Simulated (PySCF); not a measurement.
Structure problem from calculated spectra and properties.

Elements present: C, F, H and N. Monoisotopic mass: 138.0405 u.

| Quantity | Value |
| --- | --- |
| Triplet | lowest triplet excitation (Tamm–Dancoff): 3.67 eV [TDA CAM-B3LYP/def2-SVPD] |
| UV, first state | lowest singlet excitation: 4.85 eV (256 nm, f = 0.019) [TDDFT CAM-B3LYP/def2-SVPD] |
| Dipole | 1.75 D [CAM-B3LYP/def2-SVPD] |
| Polarisability | 73.5 au [CAM-B3LYP/def2-SVPD] |
| NMR, other nuclei | isotropic shieldings of nuclei other than C and H, by class: -128 (1 N), -104 (1 N), 251 (3 F) ppm [GIAO PBE0/pcSseg-1] |
| Rotational structure | rotational constants A, B, C: 2.465, 1.305, 1.030 GHz [GFN2-xTB] |
| 13C NMR | chemical shifts (computed TMS as zero) by class: 131.8 (1 C), 116.2 (1 C), 112.2 (1 C), 20.1 (1 C) ppm [GIAO PBE0/pcSseg-1] |

Gas-phase values; electronic properties from PySCF, density fitting. Levels stand in brackets. Isolated species at its GFN2-xTB geometry (one conformer only). NMR classes are plain means over equivalent atoms (diastereotopic ones count apart unless rotation or inversion swaps them), as if these changed places fast.

Problem. Which formula fits the mass and the elements?

Solution. C4H5F3N2 (calculated 138.0405). No other formula that holds each of these elements comes within 0.0003 u with a fitting electron parity and a possible valence count.

Problem. Give a SMILES that accounts for the data.

Solution. Numbering: `[CH2:1]=[N:2]/[N:3]=[C:4](/[CH3:5])[C:6]([F:7])([F:8])[F:9]`. Its formula, C4H5F3N2, gives 2 degrees of unsaturation: 0 rings and 2 π bonds in the structure found. 4 carbons fall into 4 classes; from least to most shielded: CF3 carbon [C6] (131.8 ppm), C=N carbon [C4] (116.2 ppm), C=N carbon [C1] (112.2 ppm), methyl carbon [C5] (20.1 ppm). The other shieldings belong to: -128 ppm, C=N nitrogen [N2]; -104 ppm, C=N nitrogen [N3]; 251 ppm, fluorine of a CF3 group [F7/F8/F9]. The optimised geometry has point group C1 and is an asymmetric top. Structure: `C=N/N=C(/C)C(F)(F)F`. Computed isomers that give other values at the same levels: `FC(F)(F)C1=NNCC1` (13C chemical shifts (computed TMS as zero) by class: 135.6 (1 C), 131.8 (1 C), 49.9 (1 C), 31.8 (1 C) ppm); `C=C/C(=N\N)C(F)(F)F` (13C chemical shifts (computed TMS as zero) by class: 131.4 (1 C), 129.9 (1 C), 126.5 (1 C), 121.2 (1 C) ppm). The assignments are read from this structure; whether some other isomer fits the data as well wasn't checked.

The values belong to the conformer `[CH2:1]=[N:2]/[N:3]=[C:4](/[CH3:5])[C:6]([F:7])([F:8])[F:9]`: C1–N2–N3–C4 106°, N3–C4–C6–F7 -5°.

Wall time of the runs with 14 atoms in the input: PBE0/pcSseg-1 NMR shielding (3 runs), 24 to 28 s each; TDDFT CAM-B3LYP/def2-SVPD, 2.3 min. They ran on one thread of Arm Neoverse V1 (where recorded). This isn't a like-for-like benchmark. Some hosts were shared, so the times are rough.
